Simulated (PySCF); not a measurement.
**Atomic charges by several schemes**

Compound: C9H6O.
Structure used (PBE0-D3(BJ)/def2-SVP), in Å, numbered top down from 1:
```xyz
16
C9H6O angstrom
C      1.969    2.350   -2.002
C      1.630    1.240   -1.655
C      1.252   -0.119   -1.274
O      1.747   -1.070   -1.841
C      0.247   -0.267   -0.187
C     -0.152   -1.563    0.166
C     -1.085   -1.753    1.178
C     -1.623   -0.650    1.845
C     -1.229    0.642    1.497
C     -0.297    0.835    0.481
H      2.278    3.330   -2.321
H      0.289   -2.404   -0.374
H     -1.396   -2.763    1.452
H     -2.356   -0.799    2.642
H     -1.651    1.503    2.021
H      0.018    1.844    0.202
```

Density: PBE0/pcSseg-1 (PySCF); schemes: Mulliken, IAO, Hirshfeld and ESP-fitted. One conformer (not necessarily the lowest) at the PBE0-D3(BJ)/def2-SVP geometry, without solvent, vibrations or thermal averaging.

Problem. Give the atomic charges in each scheme.

Solution. In e; atoms taken as equivalent share a row and are averaged (×n: the atom named and its like, n in all):

| atom | environment | Mulliken | IAO | Hirshfeld | ESP-fitted |
| --- | --- | --- | --- | --- | --- |
| C1 | terminal alkyne carbon | -0.324 | -0.176 | -0.065 | -0.265 |
| C2 | alkyne carbon | +0.258 | -0.070 | -0.042 | -0.212 |
| C3 | ketone carbonyl carbon | +0.351 | +0.358 | +0.159 | +0.678 |
| O4 | ketone oxygen | -0.340 | -0.393 | -0.215 | -0.464 |
| C5 | substituted aromatic carbon | -0.379 | -0.059 | -0.020 | -0.141 |
| C6/C10 | aromatic CH carbon | +0.021 | -0.126 | -0.036 | -0.093 |
| C7/C9 | aromatic CH carbon | -0.074 | -0.148 | -0.043 | -0.149 |
| C8 | aromatic CH carbon | -0.064 | -0.129 | -0.032 | -0.109 |
| H11 | alkyne hydrogen | +0.080 | +0.211 | +0.108 | +0.291 |
| H12/H16 | aromatic hydrogen | +0.105 | +0.168 | +0.049 | +0.137 |
| H13/H15 | aromatic hydrogen | +0.104 | +0.157 | +0.055 | +0.146 |
| H14 | aromatic hydrogen | +0.105 | +0.157 | +0.056 | +0.142 |

Mean size of the charges over all atoms: ESP-fitted 0.209 e, IAO 0.172 e, Mulliken 0.157 e, Hirshfeld 0.066 e. Each set sums to the total charge, 0, to within 0.001 e. The Hirshfeld scheme divides the density at each point in proportion to the densities of the neutral, spherically averaged free atoms.

Lowest charge. The schemes don't all agree: Mulliken C5 (-0.379); IAO O4 (-0.393); Hirshfeld O4 (-0.215); ESP-fitted O4 (-0.464).

Highest charge. All schemes agree: Mulliken C3 (+0.351); IAO C3 (+0.358); Hirshfeld C3 (+0.159); ESP-fitted C3 (+0.678).

Problem. How many electrons does the ESP-fitted scheme count on C8?

Solution. Z − q = 6 − (-0.109) = 6.109.

Problem. Sum the charges by element, for elements with more than one atom.

Solution. 
```csv
element,atoms,Mulliken,IAO,Hirshfeld,ESP-fitted
C,9,-0.264,-0.624,-0.158,-0.534
H,6,+0.603,+1.017,+0.373,+0.998
```

Problem. How closely do the schemes follow one another over all atoms?

Solution. Correlation coefficient and root-mean-square difference: IAO with Hirshfeld 0.97, 0.113 e; Hirshfeld with ESP-fitted 0.95, 0.181 e; IAO with ESP-fitted 0.95, 0.098 e; Mulliken with ESP-fitted 0.73, 0.176 e; Mulliken with IAO 0.73, 0.143 e; Mulliken with Hirshfeld 0.72, 0.150 e.

Time and hardware: the PBE0/pcSseg-1 NMR shielding run behind this (16 atoms in its input) took 27 s of wall time on one thread of Intel Xeon Platinum 8559C, with a peak memory of 1.2 GiB. The host was shared, so the time is rough.
